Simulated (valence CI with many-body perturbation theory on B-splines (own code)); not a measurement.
Which ion has this spectrum?

A relativistic CI+MBPT calculation for an atom or ion with 33 electrons gives these levels (× 10³ cm⁻¹):

| J | Parity | E | g |
| --- | --- | --- | --- |
| 3/2 | odd | 0.00 | 1.34 |
| 3/2 | even | 1594.1 | 0.78 |
| 3/2 | odd | 1665.5 | 1.46 |
| 5/2 | odd | 1719.4 | 1.19 |
| 1/2 | odd | 1788.5 | 0.66 |
| 5/2 | even | 2024.6 | 1.20 |
| 5/2 | even | 2723.5 | 1.47 |
| 1/2 | even | 2875.0 | 2.06 |
| 3/2 | even | 2890.9 | 1.18 |
| 5/2 | even | 3249.8 | 0.96 |
| 3/2 | even | 3257.1 | 0.90 |
| 1/2 | even | 3258.0 | 0.19 |
| 7/2 | even | 3305.7 | 1.03 |
| 5/2 | even | 3452.9 | 1.17 |

The energies are calculated, and their last digits are not significant.

(1) Which is it?
A. Rn53+
B. Po51+
C. Ra55+
D. Ac56+

## Answers

(1) A. Rn53+, ground level (4s^2 4p1/2^2 4p3/2) J=3/2.

Timing: the calculation behind this took 3.8 min of wall time on one thread of Arm Neoverse V1. The host was shared, so the time is rough.
